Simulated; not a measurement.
**Worked example: AlHBr2 + CHBrF → AlHBr + CHBr2F**

Species: AlHBr2 `[Br][AlH][Br]`, singlet; CHBrF `F[CH]Br`, doublet; AlHBr `[AlH][Br]`, doublet; CHBr2F (dibromofluoromethane) `FC(Br)Br`, singlet. A radical takes Br: the energy is the difference in strength between the Al–Br bond broken and the C–Br bond made.

Shapes, held fixed at every level: PBE0-D4/def2-TZVP. Programs: an electronic-structure code. The zero-point and thermal change to 298 K, harmonic and unscaled (PBE0-D4/def2-TZVP), is +1.3 kJ/mol.

At CCSD(T)/def2-TZVPP; 1 Eh = 2625.50 kJ/mol:

| species | energy (Eh) |
| --- | --- |
| AlHBr2 | -5388.143420 |
| CHBrF | -2711.003960 |
| AlHBr | -2815.315840 |
| CHBr2F | -5283.774106 |

Question: Work out ΔH(298 K) of the reaction at this level.

Answer: 
1. Products less reactants: (-2815.315840) + (-5283.774106) − [(-5388.143420) + (-2711.003960)] = 0.057434 Eh = +150.8 kJ/mol.
2. With the thermal change: +150.8 + (+1.3) = +152.1 kJ/mol.

Other levels give +121.6 (SPW92/def2-TZVPP) to +168.7 kJ/mol (CCSD/def2-SVP). No measured value is set beside it here. Open shells run unrestricted. Relativity is left out for Br. Outer-core shells of Br are correlated, in sets that cover them unevenly.

Cost: 32 timed runs behind this (inputs of 3 to 5 atoms) needed 0.75 to 59 s of wall time each (median 3.4 s), on 2 to 4 threads of Arm Neoverse V1 (where recorded). Some hosts were shared, so the times are rough. The program was a development build.
